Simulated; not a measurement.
Reactions of `[CH3][Zr]([CH3])([F])[F]`.

Isolated molecules relaxed with PBE0-D4/def2-TZVP; ΔE leaves out vibrations. CCSD(T)/CBS is the MP2 limit (def2-TZVPP, def2-QZVPP) plus CCSD(T) − MP2 in def2-TZVPP, frozen cores. This one scheme is used for every species. def2 core potentials past Kr. For Ga, In, Zr outer-core shells are correlated without core-valence functions, which leaves a few kJ/mol of doubt a bond. Scalar relativity is left out up to krypton. Each species was taken in one conformer, which may not be the lowest.

(1) Order these by ΔE at CCSD(T)/CBS, lowest first. (Best estimate.)
A. `[CH3][Zr]([CH3])([F])[F]` + `C[N](C)[In]([F])[SH]` → `C[N](C)[Zr]([CH3])([CH3])[F]` + `[F][In]([F])[SH]`
B. `[CH3][Zr]([CH3])([F])[F]` + H₂O → `[CH3][Zr]([OH])([F])[F]` + CH₄
C. `[CH3][Zr]([CH3])([F])[F]` + NH₃ → `[CH3][Zr]([NH2])([F])[F]` + CH₄
D. `[CH3][Zr]([CH3])([F])[F]` + `[OH][Ga]([Cl])[Cl]` → `[CH3][Zr]([OH])([F])[F]` + `[CH3][Ga]([Cl])[Cl]`
E. `[CH3][Zr]([CH3])([F])[F]` + H–F → `[CH3][Zr]([F])([F])[F]` + CH₄
F. `[CH3][Zr]([CH3])([F])[F]` + dimethylamine → `C[N](C)[Zr]([CH3])([CH3])[F]` + H–F

Largest T1 diagnostic: 0.017, for `[CH3][Zr]([F])([F])[F]`.

## Answers

(1) E (-2.37 eV), B (-1.93 eV), D (-1.43 eV), C (-1.22 eV), A (+0.73 eV), F (+1.07 eV).

Wall times of runs on species here: PBE0-D4/def2-TZVP vibrational analysis (12 runs), 0.8 s to 2.8 min each. They ran on 2 to 4 threads of various AMD EPYC and Arm Neoverse processors (where recorded), plus one NVIDIA H100 GPU for one of the runs. Some shared hosts and GPUs; development build.
